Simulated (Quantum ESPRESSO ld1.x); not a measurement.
The numbers below are computed, except where a source is named.
The bromine ion Br25+, 10 electrons, occupied as [Ne].

Code: ld1.x of Quantum ESPRESSO 7.5. Model: Dirac Kohn-Sham, relativistic LDA (MacDonald-Vosko exchange, VWN5 correlation), spin-unpolarised, spherical densities, point nucleus.

Energy parts (eV):
part                     energy
total                  -59419.4
kinetic                 60994.0
electron-nucleus      -128179.5
Hartree                  9156.1
exchange-correlation    -1389.9

Orbitals (lengths in bohr, moments of r in powers of bohr; r(max) is where P^2 peaks; r(90%) holds 90 % of the orbital's charge):
orbital,occ.,eigenvalue (eV),<1/r>,r(max),r(90%),<r>
1s1/2,2,-14453.3,35.56,0.028,0.0766,0.04286
2s1/2,2,-2861.52,8.095,0.158,0.287,0.1860
2p1/2,2,-2707.63,8.052,0.124,0.259,0.1593
2p3/2,4,-2658.37,7.793,0.128,0.264,0.1629

The highest occupied level is 2p3/2 at -2658.4 eV. For comparison, the ionisation energy in NIST's Atomic Spectra Database is 2731 eV (semi-empirical). In exact Kohn-Sham theory the highest level is minus the ionisation energy, but local and semilocal functionals leave it too shallow, through self-interaction and a potential that decays too fast; potentials with the right tail come closer.

Timing: the run behind this took 1 s (wall time) on one thread (processor not recorded).
